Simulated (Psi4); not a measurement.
H4AlF2N, singlet, at a GFN2-xTB geometry (such geometries of metal compounds can be far from the true shape).

Input for Psi4:
```
memory 2 GB

molecule {
0 1
Al    0.09171219   -0.31035374    0.44498568
H     1.02248194   -1.35229610    1.00492044
F     0.24905392    1.23259678    1.03723426
F    -1.40038199   -0.83196859   -0.06273867
N     0.78823692    0.14666569   -1.45726056
H     0.76890504   -0.64446973   -2.09378347
H     1.72131898    0.54764743   -1.45863932
H     0.13932982    0.85140346   -1.80694784
}

set {
  basis def2-svp
  freeze_core true
}

energy('mp4')
print_variables()
```

Q: What does this run give for the nuclear repulsion energy, total energy, MP2 correlation energy?

A: 
```yaml
nuclear_repulsion_energy: 175.5447 Eh
total_energy: -498.1525 Eh
MP2 correlation energy: -0.6255 Eh
```

Q: Roughly what does it cost on one core?

A: very roughly 17 core-seconds.
